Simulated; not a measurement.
A set of 12 reactions (ligand exchange), with CCSD(T)/CBS values in kJ/mol:

```csv
reaction,ΔE
`C#[C][Hf]([OH])([OH])[F]` + `CCNC` → `CC[N](C)[Hf]([OH])([OH])[F]` + `C#C`,-24.8
`C#[C][Hf]([OH])([OH])[F]` + H–F → `C#[C][Hf]([OH])([F])[F]` + H₂O,-43.3
`[CH3][W]([OH])(=[S])=[S]` + `CNC` → `C[N](C)[W]([OH])(=[S])=[S]` + CH₄,-107.8
`[NH2][AlH][AlH2]` + CH₃OH → `C[O][AlH][NH2]` + `[AlH3]`,-128.5
`C/C(O)=N\[SiH3]` + `N=[C](O)[GaH2]` → `O/[C]([GaH2])=N/[SiH3]` + `CC(=N)O`,-19.0
`[OH][Ge][OH]` + HCl → `[OH][Ge][Cl]` + H₂O,-48.5
`OB(O)Cl` + `CC[SeH]` → `CC[Se]B(O)O` + HCl,24.6
`C[S][Mg][Cl]` + H–F → `C[S][Mg][F]` + HCl,24.2
`O[SiH]([SiH3])[O][AlH2]` + PH₃ → `O[SiH]([SiH3])P` + `[OH][AlH2]`,103.6
`O[Si](O)(O)CF` + `BO` → `BO[Si](O)(O)O` + `CF`,-121.3
`N[SiH2]C[SiH](N)Cl` + `O[SiH3]` → `N[SiH2]O[SiH3]` + `C[SiH](N)Cl`,-108.6
`C[S][Zn][S]C` + H–F → `C[S][Zn][F]` + CH₃SH,14.4
```

Computed with an electronic-structure code on PBE0-D4/def2-TZVP structures; ΔE is electronic, products minus reactants. CCSD(T)/CBS adds triple-zeta CCSD(T) − MP2 to the extrapolated MP2 energy (def2 sets, frozen cores). This one scheme is used for every species. Double bonds are as drawn, so ΔE can hold a change between cis and trans. Functionals use def2-TZVPP. B3LYP here is the variant with VWN-RPA as its local correlation; programs differ in this. Elements past krypton have def2 core potentials. For Ga, Ge, Hf, Mg, Se, W outer-core shells are correlated without core-valence functions, which leaves a few kJ/mol of doubt a bond. Scalar relativity is left out up to krypton. One conformer a species, not always the lowest.

(1) Give the mean, mean absolute and largest difference (level minus CCSD(T)/CBS, kJ/mol) for: r2SCAN-D4, B3LYP-D4, ωB97M-V, B2PLYP, PBE, PBE0, HF/def2-TZVPP, MP2/def2-TZVPP, CCSD/def2-TZVPP, CCSD(T)/def2-TZVPP, HF/def2-QZVPP, MP2/def2-QZVPP, SCS-MP2/def2-QZVPP, CCSD/CBS(def2). (Best estimate.)

The largest T1 diagnostic in the set is 0.022, for `[CH3][W]([OH])(=[S])=[S]` (customary mark 0.02).

CCSD(T)/CBS is a level of theory with its own doubt, and the functionals carry their triple-zeta basis error, so these figures describe this set and don't rank the functionals.

## Answers

(1) Computed: 
```csv
level,mean,mean absolute,largest
r2SCAN-D4,-1.1,3.2,-8.8
B3LYP-D4,-1.1,3.8,-6.8
ωB97M-V,0.8,4.8,-11.9
B2PLYP,-0.9,5.6,-10.4
PBE,2.4,9.5,20.9
PBE0,3.2,7.0,15.7
HF/def2-TZVPP,2.4,18.2,-34.8
MP2/def2-TZVPP,-1.8,4.4,-16.1
CCSD/def2-TZVPP,1.0,3.8,8.4
CCSD(T)/def2-TZVPP,0.4,1.5,5.8
HF/def2-QZVPP,1.3,19.4,-37.8
MP2/def2-QZVPP,-2.4,3.9,-14.7
SCS-MP2/def2-QZVPP,-1.9,5.1,-12.9
CCSD/CBS(def2),0.6,2.9,8.7
```

Wall times of runs on species here (2 to 18 atoms): PBE0-D4/def2-TZVPP single point (42 runs), 0.15 to 10 s each on 2 to 4 threads, plus one NVIDIA H100 GPU for 5 of the runs; B97M-V/def2-TZVPP single point (36 runs), 0.45 to 29 s each on 2 to 4 threads, plus one NVIDIA H100 GPU for 3 of the runs; MP2/def2-QZVPP single point (26 runs), 4.3 to 43 s each on 2 to 4 threads, plus one NVIDIA H100 GPU for 4 of the runs; PBE0-D4/def2-TZVP vibrational analysis (34 runs), 0.8 s to 4 min each on 2 to 4 threads, plus one NVIDIA H100 GPU for 3 of the runs. They ran on various AMD EPYC, Arm Neoverse and Intel Xeon processors (where recorded). Some hosts and some GPUs were shared with other jobs. The program was a development build.
